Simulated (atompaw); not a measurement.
Cutoff test, Eu (Z = 63), PAW (atompaw)

```
Element                 : europium (Eu)
Generator               : atompaw 4.2.0.5
Type                    : PAW
Functional              : PBEsol
Relativity              : scalar-relativistic
Frozen core             : [Kr] 4d10
Valence charge          : 17
Reference configuration : 4f7 5s2 5p6 5d0 6s2 6p0
Partial waves           : 5s (bound): rc 2.15 bohr; 6s (bound): rc 2.65 bohr; 5p (bound): rc 2.05 bohr; 6p (bound, empty): rc 2.65 bohr; 5d (bound, empty): rc 2.35 bohr; 5d channel at 0.6 Ry: rc 2.35 bohr; 4f (bound): rc 1.10 bohr; 4f channel at 0.5 Ry: rc 1.10 bohr
Local potential         : vpsmatchnc scheme with l = 4 at 1 Ry, radius 2.00 bohr
Core correction         : smooth core density matched at 2.15 bohr
Augmentation charge     : besselshape compensation charge, radius 2.55 bohr; PAW radius 2.65 bohr; waves and projectors: custom polynom vanderbiltortho
```

The pseudo-atom Hamiltonian at the reference potential is diagonalised in spherical Bessel functions j_l(qr) that vanish at 20 bohr, with q² up to the cutoff. All-electron valence levels (Ry): 5s -3.2853, 6s -0.2677, 5p -1.7488, 6p -0.0867, 5d -0.1158, 4f -0.2027.

How do the lowest levels (Ry) of each channel move with the cutoff, and are there ghosts?

```
cutoff (Ry)     s #1     s #2     s #3    s #4     p #1     p #2    p #3     d #1     f #1  Σ f·Δε (mRy)
          8  -3.2759  -0.2675   0.0042  0.1210  -1.5685  -0.0854  0.0482  -0.0937   0.0941        3177.7
         15  -3.2850  -0.2676   0.0042  0.1210  -1.7480  -0.0866  0.0478  -0.1155   0.0941        2082.4
         21  -3.2853  -0.2676   0.0042  0.1209  -1.7484  -0.0866  0.0478  -0.1157   0.0940        2079.2
         35  -3.2853  -0.6638  -0.2676  0.0043  -1.7487  -0.0866  0.0478  -0.1158   0.0940        2077.0
         50  -3.2853  -1.4208  -0.2676  0.0042  -1.7488  -0.0866  0.0478  -0.1158   0.0940        2076.4
         60  -3.2853  -1.5339  -0.2676  0.0042  -1.7488  -0.0866  0.0478  -0.1158   0.0930        2069.3
         90  -3.2853  -1.5933  -0.2676  0.0042  -1.7488  -0.0866  0.0478  -0.1158  -0.1870         109.8
        120  -3.2853  -1.5957  -0.2676  0.0042  -1.7488  -0.0866  0.0478  -0.1158  -0.1959          47.7
        180  -3.2853  -1.5958  -0.2676  0.0042  -1.7488  -0.0866  0.0478  -0.1158  -0.2021           4.1
        230  -3.2853  -1.5958  -0.2676  0.0042  -1.7488  -0.0866  0.0478  -0.1158  -0.2024           2.1
        350  -3.2853  -1.5958  -0.2676  0.0042  -1.7488  -0.0866  0.0478  -0.1158  -0.2026           0.1
        400  -3.2853  -1.5958  -0.2676  0.0042  -1.7488  -0.0866  0.0478  -0.1158  -0.2027           0.0
```

Result: ghost state, extra bound levels that the all-electron valence spectrum of the same l lacks: s at -21.7 eV (a true bound ghost makes a file unfit for plane-wave use); 10 mRy is reached at 160 Ry and 1 mRy at 260 Ry.

Cost: the atompaw run behind this took 71 s of wall time on one thread (processor not recorded).
